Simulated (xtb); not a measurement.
xtb input:

```bash
xtb mol.xyz --gfn 2 --sp --chrg 0 --uhf 1
```
mol.xyz:
```
4

C     -0.80042926    -0.57525835    -0.26166469
C      0.51326869    -0.37783938    -0.03810045
O      0.02321352     0.80488291     0.22491673
H      1.53725527    -0.72047688    -0.00074301
```

Question: Predict the final energy.

Answer: -8.63155 Eh (GFN2-xTB).
